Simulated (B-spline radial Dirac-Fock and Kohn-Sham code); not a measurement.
**What relativity does to the binding energies of U⁶³⁺**

System: the U⁶³⁺ ion in the configuration [Ar] 3d10 4s1.

Both columns are ΔSCF binding energies of the configuration average from a radial finite-basis atomic code: non-relativistic Hartree-Fock with a point nucleus, and Dirac-Fock with a finite nucleus and the Coulomb interaction alone, averaged over the two j levels with weights 2j+1.

| shell | Hartree-Fock (eV) | Dirac-Fock (eV) | shift (eV) | shift (%) |
| --- | --- | --- | --- | --- |
| 1s | 104981.8 | 120385.7 | +15403.82 | +14.67 |
| 2s | 21494.4 | 25822.1 | +4327.73 | +20.13 |
| 2p | 20914.0 | 22464.0 | +1549.99 | +7.41 |
| 3p | 7814.9 | 8325.8 | +510.90 | +6.54 |
| 3d | 7330.0 | 7372.5 | +42.47 | +0.58 |
| 4s | 4149.3 | 4606.0 | +456.71 | +11.01 |

Relativity binds 1s, 2s, 2p, 3p, 3d, 4s more strongly, among those listed most of all 2s in relative terms.

Values without a named source are computed, but for edge energies of neutral atoms, which are taken from tables.
